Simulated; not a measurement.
The numbers below are computed, except where a source is named.
Species: Np LIII. Configuration: [Kr] 4d5.

Code: a radial shooting solver on a logarithmic mesh with Libxc functionals. Model: scalar-relativistic Kohn-Sham, exchange-only LDA, spin-polarised, spherical densities, point nucleus; open shells are filled with parallel spins first (spin-orbit coupling, left out, can overturn this in heavy ions).

Energy parts (eV):
| part | energy |
|---|---|
| total | -728518.67 |
| kinetic | 871430.31 |
| electron-nucleus | -1735065.14 |
| Hartree | 144660.72 |
| exchange | -9544.56 |

Orbitals (lengths in bohr, moments of r in powers of bohr; r(max) is where P^2 peaks; r(90%) holds 90 % of the orbital's charge):
| orbital | occ. | eigenvalue (eV) | r(90%) | <r> | r(max) |
|---|---|---|---|---|---|
| 1s up | 1 | -121835.2 | 0.0249 | 0.01342 | 0.007960 |
| 1s down | 1 | -121834.9 | 0.0249 | 0.01342 | 0.007960 |
| 2s up | 1 | -25064.49 | 0.0881 | 0.05634 | 0.04748 |
| 2s down | 1 | -25056.92 | 0.0881 | 0.05634 | 0.04748 |
| 2p up | 3 | -21201.54 | 0.0862 | 0.05268 | 0.04071 |
| 2p down | 3 | -21194.85 | 0.0862 | 0.05267 | 0.04071 |
| 3s up | 1 | -8286.250 | 0.211 | 0.1442 | 0.1339 |
| 3s down | 1 | -8280.953 | 0.211 | 0.1441 | 0.1339 |
| 3p up | 3 | -7210.398 | 0.221 | 0.1481 | 0.1368 |
| 3p down | 3 | -7204.676 | 0.221 | 0.1480 | 0.1367 |
| 3d up | 5 | -6319.487 | 0.207 | 0.1343 | 0.1115 |
| 3d down | 5 | -6312.321 | 0.207 | 0.1343 | 0.1116 |
| 4s up | 1 | -3786.402 | 0.413 | 0.2914 | 0.2862 |
| 4s down | 1 | -3768.275 | 0.413 | 0.2915 | 0.2860 |
| 4p up | 3 | -3395.401 | 0.437 | 0.3063 | 0.3015 |
| 4p down | 3 | -3377.566 | 0.438 | 0.3065 | 0.3014 |
| 4d up | 5 | -3042.740 | 0.443 | 0.3045 | 0.2963 |
| 4d down | 0 | -3024.810 | 0.444 | 0.3048 | 0.2962 |

The highest occupied level is 4d up at -3042.7 eV. The density falls to 0.001 e/bohr^3 at r = 0.85 bohr. For comparison, the ionisation energy in NIST's Atomic Spectra Database is 3041 eV (theoretical). In exact Kohn-Sham theory the highest level is minus the ionisation energy; the functional's error, spin-orbit coupling or QED terms that a run lacks, the filling of open shells and the uncertainty of a tabulated value can all part the two. Spin moment in Bohr magnetons: 5.

Time and hardware: the calculation behind this needed 0.2 s of wall time on one thread (processor not recorded).
